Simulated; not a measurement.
C₂H₃BCl₂O. The species carries charge 0 and has multiplicity 1. The bonds changed during the relaxation, so this is another structure than the one it started from.

| atom | x (Å) | y (Å) | z (Å) |
| --- | --- | --- | --- |
| Cl1 | -2.399 | 0.146 | -1.395 |
| C2 | -0.967 | -0.043 | -0.539 |
| Cl3 | 0.779 | 2.279 | -0.211 |
| B4 | 0.041 | 0.745 | 0.429 |
| C5 | 0.816 | -0.691 | 0.214 |
| O6 | -0.397 | -1.180 | -0.568 |
| H7 | -0.480 | 0.850 | 1.514 |
| H8 | 0.957 | -1.384 | 1.041 |
| H9 | 1.650 | -0.722 | -0.485 |

List the harmonic frequencies (cm⁻¹, unscaled) at PBE0-D4/def2-TZVP. (An estimate is asked.)

Computed: 94, 126, 246, 351, 492, 499, 645, 781, 825, 852, 895, 960, 1018, 1133, 1155, 1236, 1438, 1520, 2508, 3114, 3196.

Is this a minimum?

Yes, all 21 modes are real.

Give the ideal-gas thermochemistry at 298.15 K and 1 bar (rigid rotor, harmonic oscillator; point group C1, symmetry number 1).

Zero-point energy 138.1 kJ/mol; H(298) − E = 156.6 kJ/mol; entropy 339.2 J/(mol·K), of which translation 169.0, rotation 118.7, vibration 51.5; G(298) − E = 55.5 kJ/mol. Modes under 100 cm⁻¹ are hindered rotations or soft bends, so the harmonic entropy is rough.

Rotational constants (cm⁻¹)?

0.1161, 0.05162, 0.03746.

Wall-clock times of runs on this molecule (9 atoms): PBE0-D4/def2-TZVP relaxation, 2.3 min; PBE0-D4/def2-TZVP vibrational analysis, 2.9 min. They ran on 4 threads of Arm Neoverse V1. The hosts were shared with other jobs. The program was a development build.
